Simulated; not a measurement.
All-electron atom: Xe VIII in [Kr] 4d10 5s1. All-electron calculation, scalar-relativistic Kohn-Sham, PBE, spin-polarised, spherical densities, point nucleus; open shells are filled with parallel spins first (spin-orbit coupling, left out, can overturn this in heavy ions). Program: a radial shooting solver on a logarithmic mesh with Libxc functionals.

X-ray form factor f0, the Fourier transform of the density (f0(0) = 47):

sin(theta)/lambda (1/angstrom)  f0 (electrons)
0.05                                    46.665
0.1                                     45.693
0.15                                    44.175
0.2                                     42.242
0.25                                    40.036
0.3                                     37.694
0.4                                     33.029
0.5                                     28.843
0.6                                     25.378
0.8                                     20.543
1                                       17.576
1.25                                    14.876
1.5                                     12.465
2                                        8.527

Cost: the run behind this took 0.22 s of wall time on one thread (processor not recorded).
